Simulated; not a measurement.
Reactions of C$_{2}$H$_{5}$BF$_{2}$O, SMILES `BC(F)C(O)F`.

Gas-phase electronic energies from the program, PBE0-D4/def2-TZVP geometries. CCSD(T)/CBS adds triple-zeta CCSD(T) − MP2 to the extrapolated MP2 energy (def2 sets, frozen cores). This one scheme is used for every species, atoms too. Open shells (•) are unrestricted, without spin–orbit coupling. Spin–orbit coupling would lower the free atoms: a little for B, C, F, O. One conformer a species, not always the lowest.

**Question.** Order these by ΔE at CCSD(T)/CBS, lowest first. (An estimate is asked.)
A. `B[C@@H](F)[C@H](O)F` + `CBS` → `BSBC` + `OC(F)CF`
B. `B[C@@H](F)[C@H](O)F` + `CN[SiH2][SiH3]` → `BN(C)[SiH2][SiH3]` + `OC(F)CF`
C. `B[C@@H](F)[C@H](O)F` + `O=CO` → `BC(F)OC=O` + `OCF`
D. `B[C@@H](F)[C@H](O)F` + `COC(O)S` → `BSC(O)OC` + `OC(F)CF`
E. `B[C@@H](F)[C@H](O)F` → B• + 2 C• + 2 F• + 5 H• + O•
F. `B[C@@H](F)[C@H](O)F` + `C[SiH2]O` → `BC[SiH2]O` + `OC(F)CF`
G. `B[C@@H](F)[C@H](O)F` + `CC(O)F` → `BOC(C)F` + `OC(F)CF`

**Answer.** B (-1.67 eV), G (-1.49 eV), D (-1.23 eV), A (-0.83 eV), F (-0.27 eV), C (+0.52 eV), E (+43.43 eV).

Largest T1 diagnostic: 0.016, for `O=CO`.

Wall-clock times of runs on species here: PBE0-D4/def2-TZVP vibrational analysis (10 runs), 24 s to 4.5 min each. They ran on 2 to 4 threads of various AMD EPYC, Arm Neoverse and Intel Xeon processors (where recorded). Some shared hosts; development build.
